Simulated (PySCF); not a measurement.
pyrazole (C3H4N2), SMILES c1cn[nH]c1. Atoms are numbered in the order given.

```xyz
9

C     -0.9885     0.6849     0.0000
C      0.3663     1.1042     0.0000
N      1.2022     0.0691     0.0000
N      0.4045    -1.0077     0.0000
C     -0.9197    -0.6981     0.0000
H     -1.8845     1.3004     0.0000
H      0.7605     2.1201     0.0000
H      0.8200    -1.9312     0.0000
H     -1.6913    -1.4649     0.0000
```
Charge 0, spin multiplicity 1.

The structure is a stationary point at B3LYP-D3(BJ)/def2-SVP.

Two levels are set side by side: PBE/pcSseg-1 (PySCF) and B3LYP/pcSseg-1 (PySCF). GIAO shifts against NH3 (¹⁵N), TMS (¹H), TMS (¹³C) at the same level; non-relativistic, no solvent, atoms listed together averaged. Differences are taken from unrounded values.

| quantity | PBE |
|---|---|
| δ(¹³C) of C1 (ppm) | 111.0 |
| δ(¹³C) of C2 (ppm) | 142.3 |
| δ(¹⁵N) of N3 (ppm) | 341.2 |
| δ(¹⁵N) of N4 (ppm) | 226.7 |
| δ(¹³C) of C5 (ppm) | 128.5 |
| δ(¹H) of H6 (ppm) | 6.63 |
| δ(¹H) of H7 (ppm) | 7.75 |
| δ(¹H) of H8 (ppm) | 9.35 |
| δ(¹H) of H9 (ppm) | 7.57 |

Q: These are the PBE values. What does B3LYP give? (The exact figures need the calculation; the answer reports its results.)

A: 
```tsv
quantity	B3LYP	PBE minus B3LYP
δ(¹³C) of C1 (ppm)	113.2	-2.2
δ(¹³C) of C2 (ppm)	147.0	-4.8
δ(¹⁵N) of N3 (ppm)	354.6	-13.4
δ(¹⁵N) of N4 (ppm)	230.2	-3.5
δ(¹³C) of C5 (ppm)	133.6	-5.1
δ(¹H) of H6 (ppm)	6.63	0.00
δ(¹H) of H7 (ppm)	7.83	-0.08
δ(¹H) of H8 (ppm)	9.42	-0.08
δ(¹H) of H9 (ppm)	7.66	-0.09
```

Rough cost on one machine, each run with all the roots and properties that it gave: B3LYP against PBE within a factor of 2.
